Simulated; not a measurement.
Consider the redistribution: `CB(F)[SeH]` + `BC#C` → `BB(C)F` + `C#C[SeH]`.

Program: an electronic-structure code. Geometries: PBE0-D4/def2-TZVP. ΔE: electronic, gas phase. CCSD(T)/CBS is the MP2 limit (def2-TZVPP, def2-QZVPP) plus CCSD(T) − MP2 in def2-TZVPP, frozen cores. Functionals use def2-TZVPP. HSE06 is defined as in plane-wave codes. For Se outer-core shells are correlated without core-valence functions, which leaves a few kJ/mol of doubt a bond. Scalar relativity is left out up to krypton. Each species was taken in one conformer, which may not be the lowest.

```tsv
level	ΔE (kJ/mol)	difference from CCSD(T)/CBS
revPBE-D4	190.0	-4.6
BLYP-D4	191.9	-2.7
PBE0-D4	191.8	-2.8
r2SCANh-D4	199.6	5.0
r2SCAN0-D4	199.0	4.4
CAM-B3LYP-D4	190.0	-4.6
ωB97M-V	192.9	-1.7
revPBE	187.2	-7.4
r2SCANh	199.4	4.8
r2SCAN0	198.7	4.1
HSE06	191.2	-3.4
CAM-B3LYP	189.0	-5.6
HF/def2-SVP	196.0	1.4
CCSD(T)/def2-SVP	198.0	3.4
HF/def2-TZVPP	191.5	-3.1
MP2/def2-TZVPP	196.4	1.8
CCSD(T)/CBS	194.6	0
```

Largest T1 diagnostic among the species: 0.014.

Leaving LDA and LC-ωPBE aside and taking each functional with its dispersion term where it has one, the values, not all of them listed here, spread over 14.4 kJ/mol, from ωB97X-V to r2SCAN-D4. LDA lies +6.2 kJ/mol from PBE without D4. At CCSD(T), def2-SVP lies +3.4 kJ/mol from the extrapolated value and def2-TZVPP −3.0 kJ/mol.

CCSD(T)/CBS has its own doubt, a few kJ/mol and more with outer-core shells, so smaller differences from it don't rank the levels.

Wall-clock times of runs on species here (5 to 9 atoms): revPBE-D4/def2-TZVPP single point (4 runs), 1.1 to 1.7 s each; CAM-B3LYP-D4/def2-TZVPP single point (4 runs), 2 to 4.1 s each; wB97X-V/def2-TZVPP single point (4 runs), 3.7 to 7 s each; PBE0-D4/def2-TZVP vibrational analysis (3 runs), 39 to 75 s each. They ran on 2 threads of AMD EPYC 7B13 (where recorded). Some hosts were shared with other jobs. The program was a development build.
